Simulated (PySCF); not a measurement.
## The third ionisation energy along the 6p block

All values are computed (PySCF 2.14, energy differences of UHF-based or UKS calculations, no spin-orbit coupling). Values in eV. The last column holds reference values (NIST; (s) semi-empirical, (t) theoretical, else measured). Unmarked ones compare directly (S terms, centres of terms, or small fine structure); those marked * lie between the lowest fine-structure levels and include a spin-orbit shift.

```
                            element                                   configurations     UHF  MP2 (valence)  SCS-MP2 (valence)  CCSD (valence)  CCSD(T) (valence)           reference
Tl (aug-cc-pVQZ-DK3, spin-free X2C)              [Xe] 4f14 5d10 6s1 → [Xe] 4f14 5d10  28.147            n/a                n/a             n/a                n/a              29.852
Pb (aug-cc-pVQZ-DK3, spin-free X2C)          [Xe] 4f14 5d10 6s2 → [Xe] 4f14 5d10 6s1  29.768         30.356             30.474          30.531             30.531              31.937
Bi (aug-cc-pVQZ-DK3, spin-free X2C)      [Xe] 4f14 5d10 6s2 6p1 → [Xe] 4f14 5d10 6s2  23.080         23.305             23.298          23.352             23.363            25.571 *
Po (aug-cc-pVQZ-DK3, spin-free X2C)  [Xe] 4f14 5d10 6s2 6p2 → [Xe] 4f14 5d10 6s2 6p1  25.628         25.940             25.883          25.972             25.988    27.3 ± 0.7 (s) *
At (aug-cc-pVQZ-DK3, spin-free X2C)  [Xe] 4f14 5d10 6s2 6p3 → [Xe] 4f14 5d10 6s2 6p2  28.241         28.639             28.527          28.646             28.666  26.58 ± 0.05 (s) *
Rn (aug-cc-pVQZ-DK3, spin-free X2C)  [Xe] 4f14 5d10 6s2 6p4 → [Xe] 4f14 5d10 6s2 6p3  27.535         28.273             28.360          28.408             28.435      29.4 ± 1 (s) *
```

For Po, At, Rn a determinant mixes LS terms or the coupling is close to jj, so these rows are model values.

"Valence" correlates the outer s and p shells and, in groups 3 to 12 and the f block, the outer d or f shell, open or full, or the next shell where the ion has no valence electron left; the wider scheme adds the next inner shell.
